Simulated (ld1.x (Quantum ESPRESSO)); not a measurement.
**Pseudopotential generation for europium: PAW, PBEsol, scalar-relativistic.**

The input file (ld1.x (Quantum ESPRESSO) 7.5):

```
&input
   title='Eu', zed=63., rel=1, dft='PBESOL', iswitch=3,
   config='[Xe] 4f7 5d0 6s1 6p0',
   nld=4, rlderiv=4.60, eminld=-6.0, emaxld=5.0, deld=0.02
 /
 &inputp
   pseudotype=3, lpaw=.true., tm=.true., lloc=-1, rcloc=1.40,
   nlcc=.true., rcore=1.25,
   which_augfun='BESSEL', rmatch_augfun=0.85,
   file_pseudopw='Eu.UPF', file_wfcaegen='ae.wfc', file_wfcncgen='nc.wfc', file_beta='beta', file_chi='chi', file_wfcusgen='us.wfc'
 /
8
5S  1  0   2.00   0.00  2.30  2.70  0.0
6S  2  0   1.00   0.00  2.30  2.70  0.0
5P  2  1   6.00   0.00  2.20  2.80  0.0
6P  3  1   0.00   0.00  2.20  2.80  0.0
5D  3  2   0.00   0.00  3.80  4.25  0.0
5D  3  2   0.00   1.75  3.80  4.25  0.0
4F  4  3   7.00   0.00  1.00  1.25  0.0
4F  4  3   0.00   1.50  1.00  1.25  0.0
 &test
   configts(1)='4f7 5s2 5p6 5d0 6s1 6p0'
 /
```

Command:

```bash
ld1.x < Eu.in > Eu.out
```

The program printed (shortened: banner, matrices, multipoles, cross overlaps and the repeated all-electron block are left out):

```
Program LD1 v.7.5
     --------------------------- All-electron run ----------------------------

     Eu
     scalar relativistic calculation

     atomic number is 63.00
     dft =PBESOL   lsd =0 sic =0 latt =0  beta=0.20 tr2=1.0E-14
     Exchange-correlation= PBESOL
                           (   1   4  10   8   0   0   0)
     mesh =1261 r(mesh) = 100.16965 a.u. xmin = -7.00 dx = 0.01250
     1 Ry =  13.60569312 eV, c = 137.03599908

     n l     nl                  e(Ry)          e(Ha)          e(eV)
     1 0     1S 1( 2.00)     -3554.1885     -1777.0942    -48357.1974
     2 0     2S 1( 2.00)      -584.0448      -292.0224     -7946.3342
     2 1     2P 1( 6.00)      -520.4594      -260.2297     -7081.2110
     3 0     3S 1( 2.00)      -128.8572       -64.4286     -1753.1915
     3 1     3P 1( 6.00)      -109.0725       -54.5363     -1484.0074
     4 0     4S 1( 2.00)       -25.9265       -12.9633      -352.7484
     4 1     4P 1( 6.00)       -19.4185        -9.7093      -264.2023
     3 2     3D 1(10.00)       -82.6157       -41.3078     -1124.0432
     5 0     5S 1( 2.00)        -3.7457        -1.8728       -50.9625
     5 1     5P 1( 6.00)        -2.2079        -1.1040       -30.0402
     4 2     4D 1(10.00)       -10.3558        -5.1779      -140.8979
     4 3     4F 1( 7.00)        -0.6580        -0.3290        -8.9526
     5 2     5D 1( 0.00)        -0.5249        -0.2625        -7.1419
     6 0     6S 1( 1.00)        -0.6263        -0.3131        -8.5209
     6 1     6P 1( 0.00)        -0.3899        -0.1950        -5.3049

     final scf error:  8.7E-15 reached in  35 iterations

     Etot =  -21680.166761 Ry,  -10840.083381 Ha, -294973.695806 eV

     Ekin =   23226.856216 Ry,   11613.428108 Ha,  316017.477889 eV
     Encl =  -52826.108003 Ry,  -26413.054001 Ha, -718735.814366 eV
     Eh   =    8395.253723 Ry,    4197.626861 Ha,  114223.245840 eV
     Exc  =    -476.168697 Ry,    -238.084349 Ha,   -6478.605169 eV

     normalization and overlap integrals

     s(1S/1S) =  1.000000  <r> =   0.0223  <r2> =    0.0007  r(max) =   0.0142
     s(2S/2S) =  1.000000  <r> =   0.0951  <r2> =    0.0107  r(max) =   0.0806
     s(2P/2P) =  1.000000  <r> =   0.0839  <r2> =    0.0086  r(max) =   0.0652
     s(3S/3S) =  1.000000  <r> =   0.2497  <r2> =    0.0712  r(max) =   0.2304
     s(3P/3P) =  1.000000  <r> =   0.2481  <r2> =    0.0713  r(max) =   0.2247
     s(4S/4S) =  1.000000  <r> =   0.5662  <r2> =    0.3618  r(max) =   0.5256
     s(4P/4P) =  1.000000  <r> =   0.5996  <r2> =    0.4090  r(max) =   0.5526
     s(3D/3D) =  1.000000  <r> =   0.2260  <r2> =    0.0600  r(max) =   0.1839
     s(5S/5S) =  1.000000  <r> =   1.3801  <r2> =    2.1443  r(max) =   1.2298
     s(5P/5P) =  1.000000  <r> =   1.6255  <r2> =    3.0054  r(max) =   1.4111
     s(4D/4D) =  1.000000  <r> =   0.6544  <r2> =    0.4972  r(max) =   0.5737
     s(4F/4F) =  1.000000  <r> =   0.9668  <r2> =    1.2898  r(max) =   0.5956
     s(5D/5D) =  1.000000  <r> =   2.8066  <r2> =    9.4567  r(max) =   2.0790
     s(6S/6S) =  1.000000  <r> =   3.8466  <r2> =   16.6314  r(max) =   3.3850
     s(6P/6P) =  1.000000  <r> =   4.9266  <r2> =   27.3049  r(max) =   4.2925

     ------------------------ End of All-electron run ------------------------

     --------------------- Generating PAW atomic setup --------------------

      Generating local potential from pseudized AE potential:
      Matching radius rcloc =   1.4000

      Local pseudo, rcloc= 1.394 Estimated cut-off energy=    12.63 Ry

      Computing core charge for nlcc:

       r > 1.26 : true rho core
       r < 1.26 : rho core = a sin(br)/r    a=   3.74  b=   2.22

      Integrated core pseudo-charge :   2.51
      Wfc-us  5S rcutus= 2.669  Estimated cut-off energy=     8.10 Ry
      Wfc-us  6S rcutus= 2.669  Estimated cut-off energy=    16.58 Ry
      Wfc-us  5P rcutus= 2.806  Estimated cut-off energy=    11.01 Ry
      Wfc-us  6P rcutus= 2.806  Estimated cut-off energy=    20.68 Ry
      Wfc-us  5D rcutus= 4.292  Estimated cut-off energy=     6.43 Ry
      Wfc-us  5D rcutus= 4.292  Estimated cut-off energy=     8.84 Ry
      Wfc-us  4F rcutus= 1.261  Estimated cut-off energy=    99.17 Ry
      Wfc-us  4F rcutus= 1.261  Estimated cut-off energy=   148.18 Ry

     Required augmentation: BESSEL   radius:    0.850000
     Suggested rho cutoff for augmentation: 211.05 Ry

     Estimated PAW energy = -634.018711 Ryd

     ------------------- End of pseudopotential generation -------------------

     Computing logarithmic derivative in   4.59806
     Computing logarithmic derivative in   4.59806
     Computing the partial wave expansion
     R is outside the sphere for l=    0 j= 0.00
     R is outside the sphere for l=    0 j= 0.00
     R is outside the sphere for l=    1 j= 0.00
     R is outside the sphere for l=    1 j= 0.00
     R is outside the sphere for l=    2 j= 0.00
     R is outside the sphere for l=    2 j= 0.00
     R is outside the sphere for l=    3 j= 0.00
     R is outside the sphere for l=    3 j= 0.00

     ---------------------- Testing the pseudopotential ----------------------

     Eu
     scalar relativistic calculation

     atomic number is 63.00   valence charge is 17.00
     dft = SLA  PW   PSX  PSC   lsd =0 sic =0 latt =0  beta=0.20 tr2=1.0E-14
     mesh =1261 r(mesh) = 100.16965 xmin = -7.00 dx = 0.01250

     n l     nl             e AE (Ry)        e PS (Ry)    De AE-PS (Ry)
     4 3     4F   1( 7.00)       -0.65801       -0.65795       -0.00005
     1 0     5S   1( 2.00)       -3.74567       -3.74564       -0.00003
     2 1     5P   1( 6.00)       -2.20792       -2.20789       -0.00002
     3 2     5D   1( 0.00)       -0.52492       -0.52490       -0.00002
     2 0     6S   1( 1.00)       -0.62627       -0.62627        0.00000
     3 1     6P   1( 0.00)       -0.38991       -0.38991        0.00000

     eps = 3.0E-15  iter = 16

     Etot =  -21680.166761 Ry,  -10840.083381 Ha, -294973.695806 eV
     Etotps =  -634.018687 Ry,    -317.009344 Ha,   -8626.263691 eV

     Ekin =     369.956207 Ry,     184.978103 Ha,    5033.510620 eV
     Encl =    -697.653497 Ry,    -348.826748 Ha,   -9492.059381 eV
     Ehrt =     169.847457 Ry,      84.923729 Ha,    2310.892381 eV
     Ecxc =    -476.168855 Ry,    -238.084427 Ha,   -6478.607311 eV
     (Ecc =      -2.765643 Ry,      -1.382821 Ha,     -37.628486 eV)

     ---------------------- End of pseudopotential test ----------------------
```

The ghost test of this file was not conclusive. Its overlap operator is not positive definite in a basis up to 400 Ry (lowest eigenvalue s -0.06, p -0.47), so the file is unfit for use: the generalised eigenproblem breaks down once the basis is large enough, and its test numbers describe a broken file.

Generation and configuration tests took about 2.2 s on one core of a shared server CPU.

Transferability test of the new file with ld1.x, input:

```
&input
   title='Eu', zed=63., rel=1, dft='PBESOL', iswitch=2,
   config='[Xe] 4f7 5d0 6s1 6p0'
 /
 &test
   file_pseudo='Eu.UPF', nconf=8,
   configts(1)='4f7 5s2 5p6 5d0 6s1 6p0',
   configts(2)='4f7 5s2 5p6 5d0 6s2 6p0',
   configts(3)='4f7 5s2 5p6 5d0 6s0 6p0',
   configts(4)='4f6 5s2 5p6 5d0 6s0 6p0',
   configts(5)='4f7 5s2 5p6 5d0 6s0 6p1',
   configts(6)='4f6 5s2 5p6 5d1 6s2 6p0',
   configts(7)='4f6 5s2 5p6 5d0 6s2 6p0',
   configts(8)='4f7 5s2 5p6 5d0 6s1 6p1'
 /
```

```bash
ld1.x < Eu.test.in > Eu.test.out
```

Pseudopotential blocks of its output, shortened (energy terms left out; the distinct warnings before each block abridged to one line each):

```
     ---------------------- Testing the pseudopotential ----------------------

     n l     nl             e AE (Ry)        e PS (Ry)    De AE-PS (Ry)
     4 3     4F   1( 7.00)       -0.65801       -0.65795       -0.00005
     1 0     5S   1( 2.00)       -3.74567       -3.74564       -0.00003
     2 1     5P   1( 6.00)       -2.20792       -2.20789       -0.00002
     3 2     5D   1( 0.00)       -0.52492       -0.52490       -0.00002
     2 0     6S   1( 1.00)       -0.62627       -0.62627        0.00000
     3 1     6P   1( 0.00)       -0.38991       -0.38991        0.00000

     eps = 3.7E-15  iter = 16

     Etot =  -21680.166761 Ry,  -10840.083381 Ha, -294973.695806 eV
     Etotps =  -634.018687 Ry,    -317.009344 Ha,   -8626.263690 eV

     ---------------------- End of pseudopotential test ----------------------

          Warning: n=2, l=1 expected 0 nodes, found 1
     ---------------------- Testing the pseudopotential ----------------------

     n l     nl             e AE (Ry)        e PS (Ry)    De AE-PS (Ry)
     4 3     4F   1( 7.00)       -0.20258       -0.22405        0.02147  !
     1 0     5S   1( 2.00)       -3.28520       -3.29510        0.00989  !
     2 1     5P   1( 6.00)       -1.74866       -1.75824        0.00958  !
     3 2     5D   1( 0.00)       -0.11575       -0.11979        0.00404
     2 0     6S   1( 2.00)       -0.26760       -0.26612       -0.00148
     3 1     6P   1( 0.00)       -0.08668       -0.08664       -0.00004

     eps = 4.5E-15  iter = 36

     Etot =  -21680.610364 Ry,  -10840.305182 Ha, -294979.731335 eV
     Etotps =  -634.461392 Ry,    -317.230696 Ha,   -8632.287004 eV
     dEtot_ae =      -0.443603 Ry
     dEtot_ps =      -0.442705 Ry,   Delta E=      -0.000898 Ry

     ---------------------- End of pseudopotential test ----------------------

          Warning: n=1, l=0 expected 0 nodes, found 1
     ---------------------- Testing the pseudopotential ----------------------

     n l     nl             e AE (Ry)        e PS (Ry)    De AE-PS (Ry)
     4 3     4F   1( 7.00)       -1.18888       -1.13728       -0.05161  !
     1 0     5S   1( 2.00)       -4.28282       -4.25851       -0.02430  !
     2 1     5P   1( 6.00)       -2.74066       -2.71905       -0.02161  !
     3 2     5D   1( 0.00)       -0.99657       -0.98351       -0.01306  !
     2 0     6S   1( 0.00)       -1.01370       -1.02118        0.00748  !
     3 1     6P   1( 0.00)       -0.71589       -0.72508        0.00919  !

     eps = 2.8E-15  iter = 27

     Etot =  -21679.348672 Ry,  -10839.674336 Ha, -294962.565144 eV
     Etotps =  -633.197171 Ry,    -316.598586 Ha,   -8615.086398 eV
     dEtot_ae =       0.818089 Ry
     dEtot_ps =       0.821516 Ry,   Delta E=      -0.003427 Ry

     ---------------------- End of pseudopotential test ----------------------
```

The test run then stopped with an error in new_paw_hamiltonian: “negative rho”.
